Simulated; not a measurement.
Ideal-gas functions of `[F][Sn]([F])[SiH3]` radical at 298.15 K and 1 bar, from a frequency run at PBE0-D4/def2-TZVP.

Molar mass 187.82 g/mol, point group Cs (symmetry number 1), electronic degeneracy 2, moments of inertia 122.227, 257.38, 307.059 u Å². Harmonic wavenumbers (cm⁻¹, unscaled): 58, 77, 101, 175, 235, 407, 431, 594, 597, 801, 922, 928, 2229, 2261, 2262.

Use S(trans) = R[1.5 ln M + 2.5 ln T − 1.1517]; rotational temperatures θ = 24.2544 K / I; S(rot) = R[ln(√π/σ · √(T³/θAθBθC)) + 1.5]; for each mode x = 1.438777 ν̃/T, S = R[x/(eˣ − 1) − ln(1 − e⁻ˣ)] and H = RT x/(eˣ − 1); 1 cm⁻¹ = 0.0119627 kJ/mol; R = 8.31446 J/(mol·K).

**Question.** By hand: the entropy, in J/(mol·K).

**Answer.** Translation 174.2. Rotation: θ = 0.1984, 0.0942, 0.079 K, giving 115.4. Vibration, mode by mode: 18.93, 16.59, 14.37, 9.96, 7.70, 3.92, 3.58, 1.93, 1.90, 0.86, 0.54, 0.52, 0.00, 0.00, 0.00, in all 80.8. Electronic 5.8. Sum 376.2 J/(mol·K).

**Question.** By hand: H − E and G − E in kJ/mol, counted from the electronic energy.

**Answer.** Zero-point energy ½ × 12078 × 0.0119627 = 72.2; thermal vibration 11.9; translation, rotation and pV give 4 RT = 9.9. H − E = 94.0 kJ/mol, and G − E = 94.0 − 298.15 × 376.2/1000 = -18.2 kJ/mol.

Vibration gives 21 % of the entropy, 49.9 J/(mol·K) of it from the modes under 150 cm⁻¹: soft modes count most, and the harmonic formula is weakest for them.

Wall-clock times of runs on this molecule (7 atoms): PBE0-D4/def2-TZVP relaxation, 27 s; PBE0-D4/def2-TZVP vibrational analysis, 1.7 min. They ran on 4 threads of Arm Neoverse V1. The hosts were shared with other jobs. The program was a development build.
